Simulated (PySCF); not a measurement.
Match each property card to its molecule.

Structures:
1. `CCN1[SiH2]N[Si@@H]1C`
2. `C(C)S[SiH2]C[SiH2]C#CC`
3. `[SiH2](O[SiH2]C=C)F`
4. `[SiH3]C([SiH3])CCS`

Card P (geometry GFN2-xTB):
- Rotational constants A, B, C: 2.694, 0.798, 0.644 GHz
- Static isotropic polarisability (PBE0/def2-SVPD): 114.0 au
- Lowest singlet excitation (TDDFT PBE0/def2-SVPD): 5.47 eV (227 nm, f = 0.004)
- HOMO energy (PBE0/def2-SVPD): -6.90 eV
- Dipole moment (PBE0/def2-SVPD): 1.53 D
- Point group: C1

Card Q (geometry GFN2-xTB):
* Rotational constants A, B, C: 3.756, 0.287, 0.278 GHz
* Dipole moment (PBE0/pcSseg-1): 1.61 D
* Point group: C1
* HOMO energy (PBE0/pcSseg-1): -6.69 eV
* Isotropic shieldings of nuclei other than C and H, by class (GIAO PBE0/pcSseg-1): 369 (1 Si), 418 (1 Si), 650 (1 S) ppm

Card R (geometry GFN2-xTB):
* Rotational constants A, B, C: 2.208, 1.564, 1.067 GHz
* Dipole moment (PBE0/pcSseg-1): 0.45 D
* HOMO energy (PBE0/pcSseg-1): -6.35 eV
* 13C chemical shifts (computed TMS as zero) by class (GIAO PBE0/pcSseg-1): 41.1 (1 C), 22.9 (1 C), 4.0 (1 C) ppm

Card S (geometry GFN2-xTB):
- Rotational constants A, B, C: 4.617, 1.120, 0.950 GHz
- Static isotropic polarisability (B3LYP/def2-SVPD): 76.9 au
- Dipole moment (B3LYP/def2-SVPD): 1.24 D
- Point group: C1
- Lowest singlet excitation (TDDFT B3LYP/def2-SVPD): 6.38 eV (194 nm, f = 0.005)
- Lowest triplet excitation (Tamm–Dancoff) (TDA B3LYP/def2-SVPD): 4.32 eV
- Strongest line among the 8 lowest singlet transitions (TDDFT B3LYP/def2-SVPD): S4 at 7.28 eV (170 nm, f = 0.189)

All species are isolated and taken at one optimised geometry, non-relativistic unless stated. Electronic properties by PySCF. NMR classes are plain means over equivalent atoms (diastereotopic ones count apart unless rotation or inversion swaps them), as if these changed places fast.

Q: Which card belongs to which structure?

A: P = 4, Q = 2, R = 1, S = 3. What ties each card to its structure:
- 1 (card R), C3H12N2Si2, monoisotopic mass 132.1 u, 7 heavy atoms: 3 C in 3 classes; the least shielded carbon (41.1 ppm) is an sp3 carbon bound to nitrogen; an asymmetric top with C = 1.067 GHz, the highest such constant on the cards; dipole 0.45 D.
- 2 (card Q), C6H14SSi2, monoisotopic mass 174.0 u, 9 heavy atoms: an asymmetric top with C = 0.278 GHz, the lowest such constant on the cards; dipole 1.61 D.
- 3 (card S), C2H7FOSi2, monoisotopic mass 122.0 u, 6 heavy atoms: an asymmetric top with C = 0.950 GHz; polarisability 76.9 au for 64 electrons; dipole 1.24 D.
- 4 (card P), C3H12SSi2, monoisotopic mass 136.0 u, 6 heavy atoms: an asymmetric top with C = 0.644 GHz; polarisability 114.0 au for 74 electrons; dipole 1.53 D.

Wall times: TDDFT B3LYP/def2-SVPD (13 atoms), 19 s; PBE0/pcSseg-1 NMR shielding (2 runs, 19 to 23 atoms), 63 s to 1.7 min each; TDDFT PBE0/def2-SVPD (18 atoms), 1.7 min. They ran on one thread of various Arm Neoverse and Intel Xeon processors (where recorded). This isn't a like-for-like benchmark. Some hosts were shared with other jobs, which can slow a run.
